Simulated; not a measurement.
All-electron atom: the oxygen ion O2+ in 1s1.5 2s2 2p2 3p0.5 (fractional occupations, a model configuration). All-electron calculation, scalar-relativistic Kohn-Sham, PBE, spin-unpolarised, spherical densities, point nucleus. Program: a radial shooting solver on a logarithmic mesh with Libxc functionals.

Unscreened Slater integrals over Kohn-Sham orbitals (hartree). Empty in this configuration: 3s.

integral,value
"F0(3p,3p)",0.28023
"F2(3p,3p)",0.14413
"F0(3p,2p)",0.37639
"F2(3p,2p)",0.074043
"G0(3p,2p)",0.030633
"G2(3p,2p)",0.031053
"F0(3p,2s)",0.37203
"G1(3p,2s)",0.024330
"F0(3p,1s)",0.41917
"G1(3p,1s)",0.023294
"F0(3p,3s)",0.29072
"G1(3p,3s)",0.19519
"F0(2p,2p)",1.0038
"F2(2p,2p)",0.46604
"F0(2p,2s)",0.96034
"G1(2p,2s)",0.57623
"F0(2p,1s)",1.4029
"G1(2p,1s)",0.19001
"F0(2p,3s)",0.39799
"G1(2p,3s)",0.033550
"F0(2s,2s)",0.93186
"F0(2s,1s)",1.3125
"G0(2s,1s)",0.10748
"F0(2s,3s)",0.39482
"G0(2s,3s)",0.026488
"F0(1s,1s)",4.8186
"F0(1s,3s)",0.44066
"G0(1s,3s)",0.013909
"F0(3s,3s)",0.30279

Derived for the open shells (J is the average intra-shell exchange parameter used in DFT+U). 2p: J = F2/5 = 0.09321 hartree; in LS coupling 1D lies 6 F2/25 = 0.1119 hartree above 3P. 3p: J = F2/5 = 0.02883 hartree.

Timing: the calculation behind this needed 0.07 s of wall time on one thread (processor not recorded).
